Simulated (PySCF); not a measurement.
## Computed properties of Ga(H)2(Me)(NH3) (CH8GaN), SMILES N.[CH3][GaH2] (of its parts, which are bonded in the computed structure), neutral, multiplicity 1

Ga(H)2(Me)(NH3) (CH₈GaN), SMILES N.[CH3][GaH2] (of its parts, which are bonded in the computed structure), neutral, multiplicity 1. The structure is a stationary point at B3LYP-D3(BJ)/def2-SVP. The structure was generated by enumeration; whether it is a known compound was not checked. One conformer was computed; it need not be the lowest. All values are computed for the isolated molecule unless a solvent is named; none is compared with measurement here.

**Structure.** The optimised structure has Cs symmetry. All 27 harmonic modes at B3LYP-D3(BJ)/def2-SVP (PySCF) are real, so it is a minimum.

**Vibrations.** The strongest infrared lines (harmonic, unscaled, degenerate partners summed) lie at 1867 cm⁻¹ (356 km/mol, H 98 %), 742 cm⁻¹ (173 km/mol, H 85 %, C 12 %), 756 cm⁻¹ (170 km/mol, H 98 %). The softest mode is at 93 cm⁻¹ and the zero-point energy is 54.6 kcal/mol.

**Electronic structure.** B3LYP/def2-TZVPD (PySCF) places the frontier levels at -6.90 and -0.88 eV, a gap of 6.02 eV, and gives a dipole moment of 4.71 D and a mean polarisability of 61.2 bohr³. PBE/def2-TZVPD (PySCF) at the same geometry gives -5.91 and -1.28 eV, so its gap is 1.39 eV narrower. An orbital gap is neither the optical nor the fundamental gap.

**Excitations.** TDA-M06-2X/def2-SVPD (PySCF) has S1 at 6.10 eV (203 nm, f = 0.002, dark); the most intense of the 10 singlets computed lies at 8.07 eV (f = 0.25). T1 (TDA) is at 5.99 eV, 0.11 eV under S1. TDA-PBE/def2-SVPD (PySCF) puts S1 at 4.86 eV. No vertical singlet excitation falls in the visible range (under 3.1 eV).

**NMR.** GIAO shifts at HF/pcSseg-1 (PySCF) (non-relativistic, atoms alike by connectivity averaged): ¹³C at -8.5 ppm against TMS; ¹H from -0.2 to 4.3 ppm against TMS.
